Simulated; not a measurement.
Calculation: the program with CAM-B3LYP-D3(BJ)/def2-TZVP. In this run the bonds changed from the drawn structure [SiH2]=[GeH2]. No frequencies were computed at this level; a stability line speaks of the orbitals, not of the geometry.

Input:
```yaml
crystal:
  periodic: [false, false, false]
  atoms:
    - { symbol: Si, position_ang: [0.8345, -0.143492, -0.13184] }
    - { symbol: Ge, position_ang: [-1.345431, 0.344182, -0.818776] }
    - { symbol: H, position_ang: [1.922019, 0.851355, -0.235146] }
    - { symbol: H, position_ang: [1.621858, -1.145678, 0.619323] }
    - { symbol: H, position_ang: [-1.775912, -0.997278, -0.057702] }
    - { symbol: H, position_ang: [-1.257034, 1.09091, 0.624143] }
basis:
  gaussian: { orbitals: def2-tzvp }
hamiltonian:
  xc: cam_b3lyp
  dispersion: d3bj
relax:
  max_steps: 150
```

Output:

```
[...]
259 factors; integrals over basis functions are off by at most 2.0e-6 eV
mean field evaluation 64: about -64462.9511 eV, gradient 3.9e-4 eV
mean field -64462.95113196 eV, -2368.9697595418 hartree, gradient 2.0e-5 eV, S^2 0.000000; 0 other end points of the search recorded, 0 dependent functions left out
reference -64462.95124152 eV, -2368.9697635680 hartree; 25, 25 occupied and 84, 84 virtual orbitals, 826 factors
relax step   8: F+E_penalty+E_count = -64463.05337373 eV  Δ(F+E_penalty+E_count) = -1.152e-2 eV  max|allowed force component| = 3.300e-1 eV/Å  Δτ_max = 0.2000 Å  (29 SCF iters, accepted)
these checks for a lower state are left out or cut short: starts, cluster_reference, orbital_swaps, neighbouring_geometries, increment
826 factors; their error is unknown
259 factors; integrals over basis functions are off by at most 1.9e-6 eV
mean field -64462.98704708 eV, -2368.9710793982 hartree, gradient 7.8e-6 eV, S^2 0.000000; 0 other end points of the search recorded, 0 dependent functions left out
reference -64462.98715771 eV, -2368.9710834638 hartree; 25, 25 occupied and 84, 84 virtual orbitals, 826 factors
relax step   9: F+E_penalty+E_count = -64463.08919682 eV  Δ(F+E_penalty+E_count) = -3.582e-2 eV  max|allowed force component| = 1.622e-1 eV/Å  Δτ_max = 0.1668 Å  (32 SCF iters, accepted)
these checks for a lower state are left out or cut short: starts, cluster_reference, orbital_swaps, neighbouring_geometries, increment
826 factors; their error is unknown
259 factors; integrals over basis functions are off by at most 1.9e-6 eV
mean field -64462.97781220 eV, -2368.9707400225 hartree, gradient 7.2e-5 eV, S^2 0.000000; 0 other end points of the search recorded, 0 dependent functions left out
reference -64462.97792276 eV, -2368.9707440855 hartree; 25, 25 occupied and 84, 84 virtual orbitals, 826 factors
relax step  10: F+E_penalty+E_count = -64463.07996576 eV  Δ(F+E_penalty+E_count) = +9.231e-3 eV  max|allowed force component| = 6.021e-1 eV/Å  Δτ_max = 0.0372 Å  (29 SCF iters, rejected (line search))
these checks for a lower state are left out or cut short: starts, cluster_reference, orbital_swaps, neighbouring_geometries, increment
826 factors; their error is unknown
259 factors; integrals over basis functions are off by at most 1.9e-6 eV
mean field -64462.99298302 eV, -2368.9712975400 hartree, gradient 6.9e-5 eV, S^2 0.000000; 0 other end points of the search recorded, 0 dependent functions left out
reference -64462.99309374 eV, -2368.9713016089 hartree; 25, 25 occupied and 84, 84 virtual orbitals, 826 factors
relax step  11: F+E_penalty+E_count = -64463.09515018 eV  Δ(F+E_penalty+E_count) = -5.953e-3 eV  max|allowed force component| = 6.953e-2 eV/Å  Δτ_max = 0.0182 Å  (29 SCF iters, accepted)
these checks for a lower state are left out or cut short: starts, cluster_reference, orbital_swaps, neighbouring_geometries, increment
826 factors; their error is unknown
259 factors; integrals over basis functions are off by at most 2.0e-6 eV
mean field -64462.99788872 eV, -2368.9714778212 hartree, gradient 2.1e-5 eV, S^2 0.000000; 0 other end points of the search recorded, 0 dependent functions left out
reference -64462.99800004 eV, -2368.9714819122 hartree; 25, 25 occupied and 84, 84 virtual orbitals, 826 factors
relax step  12: F+E_penalty+E_count = -64463.10013968 eV  Δ(F+E_penalty+E_count) = -4.989e-3 eV  max|allowed force component| = 1.062e-1 eV/Å  Δτ_max = 0.0645 Å  (32 SCF iters, accepted)
these checks for a lower state are left out or cut short: starts, cluster_reference, orbital_swaps, neighbouring_geometries, increment
826 factors; their error is unknown
259 factors; integrals over basis functions are off by at most 2.1e-6 eV
mean field evaluation 96: about -64463.0046 eV, gradient 9.8e-6 eV
mean field -64463.00464247 eV, -2368.9717260169 hartree, gradient 9.8e-6 eV, S^2 0.000000; 0 other end points of the search recorded, 0 dependent functions left out
reference -64463.00475474 eV, -2368.9717301427 hartree; 25, 25 occupied and 84, 84 virtual orbitals, 826 factors
relax step  13: F+E_penalty+E_count = -64463.10678251 eV  Δ(F+E_penalty+E_count) = -6.643e-3 eV  max|allowed force component| = 1.673e-1 eV/Å  Δτ_max = 0.0809 Å  (32 SCF iters, accepted)
these checks for a lower state are left out or cut short: starts, cluster_reference, orbital_swaps, neighbouring_geometries, increment
826 factors; their error is unknown
259 factors; integrals over basis functions are off by at most 2.3e-6 eV
mean field -64463.01879211 eV, -2368.9722460064 hartree, gradient 1.6e-5 eV, S^2 0.000000; 0 other end points of the search recorded, 0 dependent functions left out
reference -64463.01890589 eV, -2368.9722501880 hartree; 25, 25 occupied and 84, 84 virtual orbitals, 826 factors
relax step  14: F+E_penalty+E_count = -64463.12064624 eV  Δ(F+E_penalty+E_count) = -1.386e-2 eV  max|allowed force component| = 3.768e-1 eV/Å  Δτ_max = 0.1450 Å  (33 SCF iters, accepted)
these checks for a lower state are left out or cut short: starts, cluster_reference, orbital_swaps, neighbouring_geometries, increment
826 factors; their error is unknown
259 factors; integrals over basis functions are off by at most 2.3e-6 eV
mean field -64463.03986377 eV, -2368.9730203757 hartree, gradient 9.2e-6 eV, S^2 0.000000; 0 other end points of the search recorded, 0 dependent functions left out
reference -64463.03997874 eV, -2368.9730246008 hartree; 25, 25 occupied and 84, 84 virtual orbitals, 826 factors
relax step  15: F+E_penalty+E_count = -64463.14118295 eV  Δ(F+E_penalty+E_count) = -2.054e-2 eV  max|allowed force component| = 6.695e-1 eV/Å  Δτ_max = 0.1905 Å  (33 SCF iters, accepted)
these checks for a lower state are left out or cut short: starts, cluster_reference, orbital_swaps, neighbouring_geometries, increment
826 factors; their error is unknown
259 factors; integrals over basis functions are off by at most 2.4e-6 eV
mean field -64463.07395267 eV, -2368.9742731198 hartree, gradient 6.8e-6 eV, S^2 0.000000; 0 other end points of the search recorded, 0 dependent functions left out
reference -64463.07406835 eV, -2368.9742773708 hartree; 25, 25 occupied and 84, 84 virtual orbitals, 826 factors
relax step  16: F+E_penalty+E_count = -64463.17463163 eV  Δ(F+E_penalty+E_count) = -3.345e-2 eV  max|allowed force component| = 6.768e-1 eV/Å  Δτ_max = 0.1940 Å  (33 SCF iters, accepted)
these checks for a lower state are left out or cut short: starts, cluster_reference, orbital_swaps, neighbouring_geometries, increment
826 factors; their error is unknown
259 factors; integrals over basis functions are off by at most 2.3e-6 eV
mean field -64463.10957949 eV, -2368.9755823814 hartree, gradient 1.2e-5 eV, S^2 0.000000; 0 other end points of the search recorded, 0 dependent functions left out
reference -64463.10969410 eV, -2368.9755865931 hartree; 25, 25 occupied and 84, 84 virtual orbitals, 826 factors
relax step  17: F+E_penalty+E_count = -64463.21053709 eV  Δ(F+E_penalty+E_count) = -3.591e-2 eV  max|allowed force component| = 5.696e-1 eV/Å  Δτ_max = 0.1988 Å  (34 SCF iters, accepted)
these checks for a lower state are left out or cut short: starts, cluster_reference, orbital_swaps, neighbouring_geometries, increment
826 factors; their error is unknown
259 factors; integrals over basis functions are off by at most 2.7e-6 eV
mean field evaluation 128: about -64463.1174 eV, gradient 1.5e-1 eV
mean field -64463.11771280 eV, -2368.9758812747 hartree, gradient 1.1e-5 eV, S^2 0.000000; 0 other end points of the search recorded, 0 dependent functions left out
reference -64463.11782848 eV, -2368.9758855259 hartree; 25, 25 occupied and 84, 84 virtual orbitals, 826 factors
relax step  18: F+E_penalty+E_count = -64463.21836902 eV  Δ(F+E_penalty+E_count) = -7.832e-3 eV  max|allowed force component| = 3.516e-1 eV/Å  Δτ_max = 0.1419 Å  (34 SCF iters, accepted)
these checks for a lower state are left out or cut short: starts, cluster_reference, orbital_swaps, neighbouring_geometries, increment
826 factors; their error is unknown
259 factors; integrals over basis functions are off by at most 2.7e-6 eV
mean field -64463.13187522 eV, -2368.9764017342 hartree, gradient 1.5e-5 eV, S^2 0.000000; 0 other end points of the search recorded, 0 dependent functions left out
reference -64463.13199045 eV, -2368.9764059689 hartree; 25, 25 occupied and 84, 84 virtual orbitals, 826 factors
relax step  19: F+E_penalty+E_count = -64463.23276677 eV  Δ(F+E_penalty+E_count) = -1.440e-2 eV  max|allowed force component| = 1.640e-1 eV/Å  Δτ_max = 0.1047 Å  (34 SCF iters, accepted)
these checks for a lower state are left out or cut short: starts, cluster_reference, orbital_swaps, neighbouring_geometries, increment
826 factors; their error is unknown
259 factors; integrals over basis functions are off by at most 3.0e-6 eV
mean field -64463.13438743 eV, -2368.9764940561 hartree, gradient 2.3e-5 eV, S^2 0.000000; 0 other end points of the search recorded, 0 dependent functions left out
reference -64463.13450239 eV, -2368.9764982809 hartree; 25, 25 occupied and 84, 84 virtual orbitals, 826 factors
relax step  20: F+E_penalty+E_count = -64463.23529898 eV  Δ(F+E_penalty+E_count) = -2.532e-3 eV  max|allowed force component| = 6.989e-2 eV/Å  Δτ_max = 0.0769 Å  (33 SCF iters, accepted)
these checks for a lower state are left out or cut short: starts, cluster_reference, orbital_swaps, neighbouring_geometries, increment
826 factors; their error is unknown
259 factors; integrals over basis functions are off by at most 2.9e-6 eV
mean field -64463.13729805 eV, -2368.9766010194 hartree, gradient 5.8e-5 eV, S^2 0.000000; 0 other end points of the search recorded, 0 dependent functions left out
reference -64463.13741312 eV, -2368.9766052483 hartree; 25, 25 occupied and 84, 84 virtual orbitals, 826 factors
relax step  21: F+E_penalty+E_count = -64463.23822566 eV  Δ(F+E_penalty+E_count) = -2.927e-3 eV  max|allowed force component| = 2.011e-2 eV/Å  Δτ_max = 0.0363 Å  (30 SCF iters, accepted)
these checks for a lower state are left out or cut short: starts, cluster_reference, orbital_swaps, neighbouring_geometries, increment
826 factors; their error is unknown
259 factors; integrals over basis functions are off by at most 3.0e-6 eV
mean field -64463.13768327 eV, -2368.9766151762 hartree, gradient 6.7e-5 eV, S^2 0.000000; 0 other end points of the search recorded, 0 dependent functions left out
reference -64463.13779822 eV, -2368.9766194005 hartree; 25, 25 occupied and 84, 84 virtual orbitals, 826 factors
relax step  22: F+E_penalty+E_count = -64463.23861728 eV  Δ(F+E_penalty+E_count) = -3.916e-4 eV  max|allowed force component| = 1.085e-2 eV/Å  Δτ_max = 0.0337 Å  (30 SCF iters, accepted)
these checks for a lower state are left out or cut short: starts, cluster_reference, orbital_swaps, neighbouring_geometries, increment
826 factors; their error is unknown
259 factors; integrals over basis functions are off by at most 3.1e-6 eV
mean field evaluation 160: about -64463.1378 eV, gradient 1.3e-4 eV
mean field -64463.13782688 eV, -2368.9766204537 hartree, gradient 2.1e-5 eV, S^2 0.000000; 0 other end points of the search recorded, 0 dependent functions left out
reference -64463.13794166 eV, -2368.9766246719 hartree; 25, 25 occupied and 84, 84 virtual orbitals, 826 factors
relax step  23: F+E_penalty+E_count = -64463.23879438 eV  Δ(F+E_penalty+E_count) = -1.771e-4 eV  max|allowed force component| = 3.822e-2 eV/Å  Δτ_max = 0.0485 Å  (33 SCF iters, accepted)
these checks for a lower state are left out or cut short: starts, cluster_reference, orbital_swaps, neighbouring_geometries, increment
826 factors; their error is unknown
259 factors; integrals over basis functions are off by at most 3.1e-6 eV
mean field -64463.13788971 eV, -2368.9766227626 hartree, gradient 4.7e-5 eV, S^2 0.000000; 0 other end points of the search recorded, 0 dependent functions left out
reference -64463.13800452 eV, -2368.9766269818 hartree; 25, 25 occupied and 84, 84 virtual orbitals, 826 factors
relax step  24: F+E_penalty+E_count = -64463.23886042 eV  Δ(F+E_penalty+E_count) = -6.605e-5 eV  max|allowed force component| = 1.387e-2 eV/Å  Δτ_max = 0.0099 Å  (30 SCF iters, accepted)
these checks for a lower state are left out or cut short: starts, cluster_reference, orbital_swaps, neighbouring_geometries, increment
826 factors; their error is unknown
259 factors; integrals over basis functions are off by at most 3.1e-6 eV
mean field -64463.13792738 eV, -2368.9766241469 hartree, gradient 4.6e-5 eV, S^2 0.000000; 0 other end points of the search recorded, 0 dependent functions left out
reference -64463.13804216 eV, -2368.9766283651 hartree; 25, 25 occupied and 84, 84 virtual orbitals, 826 factors
relax step  25: F+E_penalty+E_count = -64463.23890572 eV  Δ(F+E_penalty+E_count) = -4.529e-5 eV  max|allowed force component| = 2.354e-3 eV/Å  Δτ_max = 0.0093 Å  (30 SCF iters, accepted)
826 factors; their error is unknown
259 factors; integrals over basis functions are off by at most 3.1e-6 eV
mean field -64463.13792738 eV, -2368.9766241469 hartree, gradient 4.6e-5 eV, S^2 0.000000; 1 other end points of the search recorded, 0 dependent functions left out
reference -64463.13804216 eV, -2368.9766283651 hartree; 25, 25 occupied and 84, 84 virtual orbitals, 826 factors
Total energy: -64463.23902050 eV, -2368.9803392505 hartree
Atom 0 at     0.539868     0.243201     0.142915 Å, force     0.000105     0.000006     0.000308 eV/Å
Atom 1 at    -1.341663    -0.155668    -1.373831 Å, force    -0.002354    -0.001950    -0.001099 eV/Å
Atom 2 at     1.607082     1.088578    -0.442072 Å, force     0.000360     0.000038     0.001223 eV/Å
Atom 3 at     1.153322    -1.046755     0.547589 Å, force     0.000257     0.001362     0.000199 eV/Å
Atom 4 at    -2.003806    -1.051535    -0.242285 Å, force     0.000546     0.001627    -0.000378 eV/Å
Atom 5 at     0.045198     0.922179     1.367686 Å, force     0.001086    -0.001083    -0.000253 eV/Å
Dipole moment:    -0.055168    -0.004373    -0.068297 e Å
```

Cost: very roughly 2.2 core-minutes.
